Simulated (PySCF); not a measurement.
C2H9FSi2, SMILES CC[SiH2][SiH2]F. Heavy atoms are numbered as in [CH3:1][CH2:2][SiH2:3][SiH2:4][F:5]. Hydrogens are named by the atom that carries them.

The structure is a stationary point at PBE0-D3(BJ)/def2-SVP. This is a generated structure with no PubChem entry under its InChIKey; it may be hypothetical. The values are those of a single conformer.

Calculation: PBE/def2-TZVP run with PySCF.

Atomic charges (e), one atom of each kind:

```csv
atom,meta-Löwdin,IAO,Löwdin
C1 (CH3),-0.34,-0.42,-0.34
C2 (CH2),-0.41,-0.52,-0.43
Si3 (SiH2),0.31,0.40,0.15
Si4 (SiH2),0.65,0.77,0.08
F5,-0.49,-0.53,-0.02
H on C1,0.11,0.14,0.12
H on C2,0.13,0.16,0.15
H on Si3,-0.07,-0.10,-0.02
H on Si4,-0.09,-0.12,-0.04
```

Computed Mayer and Wiberg (Löwdin basis) orders of the bonds:
| bond | Mayer | Wiberg |
|---|---|---|
| C1–C2 | 1.00 | 1.33 |
| C2–Si3 | 1.01 | 1.17 |
| Si3–Si4 | 0.95 | 1.11 |
| Si4–F5 | 1.09 | 1.71 |
